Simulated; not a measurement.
Cost and result for the atomization energy of C$_{3}$H$_{8}$ClGaO, SMILES `CC(C)[O][GaH][Cl]` (14 atoms, 13 bonds).

Cartesian coordinates in Å:
```
C 1.224 0.908 0.146
C 0.099 0.140 0.814
C 0.249 -1.361 0.654
O -1.168 0.583 0.358
Ga -1.871 0.522 -1.260
Cl -0.756 -0.331 -2.888
H 1.268 0.680 -0.922
H 2.188 0.642 0.587
H 1.077 1.982 0.271
H 0.110 0.375 1.886
H -0.583 -1.879 1.135
H 0.273 -1.638 -0.404
H 1.178 -1.707 1.114
H -3.290 1.085 -1.490
```

Charge 0, multiplicity 1. Correlated methods include outer-core shells of Ga, which these sets cover unevenly. Scalar relativity is left out up to krypton. All single points use the PBE0-D4/def2-TZVP geometry. It is one conformer, not always the lowest. Program: an electronic-structure code. All runs use 2 threads of an AMD EPYC 7R13 on a shared host and a share of an NVIDIA H100 80 GB. Times are those of one run each, without the atoms' runs, and a repeat can differ threefold. Electronic energies, without spin–orbit coupling; frozen cores. CCSD(T)/CBS adds CCSD(T) − MP2 in def2-TZVPP to the MP2 limit, and its time is that of the two runs behind it. T1 = 0.013. With those shells the extrapolation isn't a true limit. B3LYP takes the VWN-RPA correlation (the form of Gaussian; ORCA's B3LYP/G).

CCSD(T)/CBS is a level of theory with its own doubt, some kJ/mol a heavy atom from the limit and from the frozen cores, so smaller differences don't rank the functionals.

```json
{"level": "ωB97X-V/def2-TZVPP", "functions": "326", "wall time": "8.5 s", "atomization (kJ/mol)": "5174.8", "difference from CCSD(T)/CBS": "4.4", "per bond": "0.3"}
{"level": "PBE0-D4/def2-TZVPP", "functions": "326", "wall time": "8.5 s", "atomization (kJ/mol)": "5171.3", "difference from CCSD(T)/CBS": "0.9", "per bond": "0.1"}
{"level": "PBE-D4/def2-TZVPP (with forces)", "functions": "326", "wall time": "9.1 s", "atomization (kJ/mol)": "5242.1", "difference from CCSD(T)/CBS": "71.7", "per bond": "5.5"}
{"level": "B2PLYP/def2-TZVPP", "functions": "326", "wall time": "11 s", "atomization (kJ/mol)": "5098.1", "difference from CCSD(T)/CBS": "-72.3", "per bond": "-5.6"}
{"level": "B3LYP-D4/def2-TZVPP (with forces)", "functions": "326", "wall time": "11 s", "atomization (kJ/mol)": "5136.7", "difference from CCSD(T)/CBS": "-33.7", "per bond": "-2.6"}
{"level": "ωB97M-V/def2-TZVPP (with forces)", "functions": "326", "wall time": "12 s", "atomization (kJ/mol)": "5166.4", "difference from CCSD(T)/CBS": "-4.0", "per bond": "-0.3"}
{"level": "r2SCAN-D4/def2-TZVPP (with forces)", "functions": "326", "wall time": "12 s", "atomization (kJ/mol)": "5183.4", "difference from CCSD(T)/CBS": "13.0", "per bond": "1.0"}
{"level": "MP2/def2-QZVPP", "functions": "627", "wall time": "15 s", "atomization (kJ/mol)": "5206.5", "difference from CCSD(T)/CBS": "36.1", "per bond": "2.8"}
{"level": "CCSD(T)/def2-TZVPP", "functions": "326", "wall time": "15 s", "atomization (kJ/mol)": "5060.8", "difference from CCSD(T)/CBS": "-109.6", "per bond": "-8.4"}
{"level": "CCSD(T)/CBS(def2)", "functions": "–", "wall time": "30 s", "atomization (kJ/mol)": "5170.4", "difference from CCSD(T)/CBS": "0.0", "per bond": "0.0"}
```

From PBE to PBE0 (25 % exact exchange), in def2-TZVPP and without D4, the atomization energy moves by −65.9 kJ/mol: exact exchange takes away binding that semilocal exchange gives to molecules. In def2-TZVPP, CCSD(T) changes the Hartree–Fock value by +1237.4 kJ/mol (the triples alone add +72.9 kJ/mol) and MP2 changes it by +1318.6 kJ/mol; breaking electron pairs costs correlation energy, which Hartree–Fock lacks. The D4 term adds +55.3 kJ/mol with B3LYP and +29.6 kJ/mol with PBE0; it sums over pairs of atoms, weighted by their polarisabilities, and B3LYP, whose exchange is more repulsive, gets the larger term.
